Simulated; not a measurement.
Ligand exchange: C3H7I + BH2I → C2H4I2 + BH2(CH3)

Species: C3H7I (1-iodopropane) `CCCI`, singlet; BH2I `BI`, singlet; C2H4I2 (1,2-diiodoethane) `ICCI`, singlet; BH2(CH3), singlet. The partners trade CH3 for I: C–CH3 and B–I bonds give way to C–I and B–CH3.

Shapes, held fixed at every level: PBE0-D4/def2-TZVP. Flexible molecules stand in one conformer, not always the lowest. Programs: an electronic-structure code. Electronic energies: no zero-point or thermal term.

```
               level                    kind  ΔE (kJ/mol)  less CCSD(T)/def2-TZVPP
   PBE-D4/def2-TZVPP                     GGA        +64.1                     -6.4
r2SCAN-D4/def2-TZVPP                meta-GGA        +65.3                     -5.2
  PBE0-D4/def2-TZVPP           global hybrid        +67.6                     -2.9
  wB97M-V/def2-TZVPP  range-separated hybrid        +65.8                     -4.7
   B2PLYP/def2-TZVPP           double hybrid        +64.6                     -5.9
      MP2/def2-TZVPP     perturbation theory        +69.5                     -1.0
  CCSD(T)/def2-TZVPP   coupled cluster or CI        +70.5                      0.0
```

The highest level, CCSD(T)/def2-TZVPP, gives ΔE = +70.5 kJ/mol; the levels span +64.1 to +70.5. The column of differences is taken from that level and isn't an error. No measured value is set beside it here. For atoms past krypton def2 sets carry core potentials with scalar relativity. Outer-core shells of I are correlated, in sets that cover them unevenly.

Time and hardware: 28 timed runs behind this (inputs of 4 to 11 atoms) needed 0.55 s to 3 min of wall time each (median 2.7 s), on 1 to 4 threads of various Arm Neoverse and Intel Xeon processors (where recorded). Some hosts were shared with other jobs. The program was a development build.
